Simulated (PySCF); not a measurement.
Nd(OCH3)3 at several levels of theory

Computed with PySCF 2.14.0 (density fitting, no spin-orbit coupling) at the geometry relaxed with TPSS:

```xyz
16
Nd(OCH3)3 (singlet in the valence; each metal's 4f electrons, 3 of them, lie in its core potential, out of spins and levels)
Nd    0.0000    0.0000    0.0181
O     2.1310    0.0055    0.0027
C     3.5275   -0.0008   -0.0124
H     3.9322    0.7042   -0.7706
H     3.9461    0.3033    0.9713
H     3.9343   -1.0089   -0.2458
O    -1.0702    1.8428    0.0027
C    -1.7630    3.0553   -0.0124
H    -2.5760    3.0533   -0.7706
H    -2.2357    3.2657    0.9713
H    -1.0935    3.9117   -0.2458
O    -1.0608   -1.8482    0.0027
C    -1.7645   -3.0545   -0.0124
H    -1.3563   -3.7575   -0.7706
H    -1.7103   -3.5691    0.9713
H    -2.8409   -2.9028   -0.2458
```

```json
{"level": "TPSS", "basis": "Nd lcecp-1-SVP with ECP49, O def2-SVP, C def2-SVP, H def2-SVP", "state": "singlet", "HOMO (eV)": "-5.45", "gap (eV)": "3.57", "charge on Nd1 (e)": "1.12", "population of f-type functions on Nd1 (polarisation alone where 4f lies in the core)": "0.10", "dipole about the centre of mass (D)": "0.10", "largest force component (eV/Å)": "0.01"}
{"level": "TPSS", "basis": "Nd lcecp-1-TZVP with ECP49, O def2-TZVP, C def2-TZVP, H def2-TZVP", "state": "singlet", "HOMO (eV)": "-5.63", "gap (eV)": "3.68", "charge on Nd1 (e)": "1.68", "population of f-type functions on Nd1 (polarisation alone where 4f lies in the core)": "0.11", "dipole about the centre of mass (D)": "0.10", "largest force component (eV/Å)": "0.60"}
```

In the lcecp rows the 4f levels are missing from HOMO and gap, and the state counts the valence alone.

Charges are Mulliken's, which hang on the basis. The relaxation used the grid (50, 194), these runs (75, 302) or, all-electron (x2c bases, spin-free X2C Hamiltonian), (99, 590).

Q: Order these levels, in the first row's basis, by the HOMO–LUMO gap they give here, smallest first.
A. B3LYP
B. CAM-B3LYP
C. wB97X
D. BP86

A: D (3.41 eV), A (4.85 eV), B (7.52 eV), C (9.66 eV).

Q: And their other results?

A: 
| level | state | HOMO (eV) | gap (eV) | charge on Nd1 (e) | population of f-type functions on Nd1 (polarisation alone where 4f lies in the core) | dipole about the centre of mass (D) | largest force component (eV/Å) |
| --- | --- | --- | --- | --- | --- | --- | --- |
| CAM-B3LYP | singlet | -8.28 | 7.52 | 1.21 | 0.10 | 0.09 | 0.35 |
| B3LYP | singlet | -6.63 | 4.85 | 1.17 | 0.10 | 0.10 | 0.29 |
| BP86 | singlet | -5.46 | 3.41 | 1.03 | 0.10 | 0.10 | 0.32 |
| wB97X | singlet | -9.29 | 9.66 | 1.26 | 0.10 | 0.09 | 0.37 |

In the first row's basis the gap widens with exact exchange: 3.4 to 3.6 eV for BP86, TPSS (none); 4.9 eV for B3LYP (a fixed share); 7.5 to 9.7 eV for CAM-B3LYP, wB97X (rising or full at long range).

No frequency check is given that shows the relaxed geometry to be a minimum. An lcecp potential fixes the number of 4f electrons, so in runs with it no electron can move into or out of that shell.

Timing: 6 timed runs behind this (inputs of 16 atoms) needed 8 to 67 s of wall time each (median 10 s), on 4 threads of Intel Xeon 6975P-C (Granite Rapids). The hosts were shared with other jobs.
